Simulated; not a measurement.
The numbers below are computed, except where a source is named.
Correlation energies from several functionals, in hartree. Species: Nd56+ [He] 2s2; Cs4+ [Kr] 4d10 5s2 5p3; Gd3+ [Xe] 4f7. Level of theory: non-relativistic Kohn-Sham, r2SCAN, spin-polarised, spherical densities, point nucleus; meta-GGA in the generalised Kohn-Sham scheme (a radial shooting solver on a logarithmic mesh with Libxc functionals). Every spin shell is full or empty, so the densities are truly spherical. Functionals are evaluated on that one density, not self-consistently.

| functional | Nd56+ | Cs4+ | Gd3+ |
|---|---|---|---|
| PW92 | -0.54419 | -5.0572 | -6.1722 |
| PZ | -0.54643 | -5.0541 | -6.1648 |
| PBEsol | -0.14349 | -3.1785 | -3.9631 |
| AM05 | -0.47764 | -4.7219 | -5.7854 |
| revTPSS | -0.11821 | -2.8409 | -3.5559 |
| r2SCAN | -0.12346 | -2.8213 | -3.5592 |
| B95 | -0.23731 | -3.4707 | -4.3611 |
| Tao-Mo | -0.091575 | -2.7188 | -3.4263 |

Timing: 3 timed runs behind this took 0.13 to 0.46 s of wall time each, on one thread (processor not recorded).
